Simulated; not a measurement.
Consider the formal loss of a carbene: `[CH3][Ge]([OH])([F])[F]` → `[CH2]` (triplet) + `[OH][GeH]([F])[F]`.

Gas-phase electronic energies from the program, PBE0-D4/def2-TZVP geometries. CCSD(T)/CBS adds triple-zeta CCSD(T) − MP2 to the extrapolated MP2 energy (def2 sets, frozen cores). This one scheme is used for every species. DFT in def2-TZVPP. Triplets are unrestricted, without spin–orbit coupling. For Ge outer-core shells are correlated without core-valence functions, which leaves a few kJ/mol of doubt a bond. Scalar relativity is left out up to krypton. Each species was taken in one conformer, which may not be the lowest.

CCSD(T)/CBS gives +5.09 eV.

Q: Another level gave +4.85 eV. Which?
A. ωB97X-V/def2-TZVPP
B. MP2/def2-TZVPP
C. CCSD(T)/def2-TZVPP
D. CCSD/def2-TZVPP

A: D. CCSD/def2-TZVPP 4.85, ωB97X-V 5.16, MP2/def2-TZVPP 5.10, CCSD(T)/def2-TZVPP 4.96 eV.

Largest T1 diagnostic among the species: 0.012.

In def2-TZVPP, CCSD(T) changes the Hartree–Fock value by +1.45 eV (the triples alone add +0.12 eV) and MP2 changes it by +1.59 eV. From r2SCAN to r2SCAN0 (25 % exact exchange), in def2-TZVPP and without D4, ΔE moves by −0.04 eV. Leaving LDA and LC-ωPBE aside and taking each functional with its dispersion term where it has one, the values, not all of them listed here, spread over 0.35 eV, from r2SCAN0-D4 to ωB97X-V. LDA lies +0.72 eV from PBE without D4.

CCSD(T)/CBS has its own doubt, a few kJ/mol and more with outer-core shells, so smaller differences from it don't rank the levels.

Wall-clock times of runs on species here (3 to 9 atoms): LC-wPBE/def2-TZVPP single point, 0.55 s on 2 threads; PBE0-D4/def2-TZVPP single point (3 runs), 0.5 to 2.8 s each on 2 to 4 threads; wB97X-V/def2-TZVPP single point (3 runs), 0.96 to 5.5 s each on 2 to 4 threads; PBE0-D4/def2-TZVP vibrational analysis (3 runs), 1.9 s to 1.7 min each on 2 to 4 threads. The processor was AMD EPYC 7R13 (where recorded). Some hosts were shared, so the times are rough. The program was a development build.
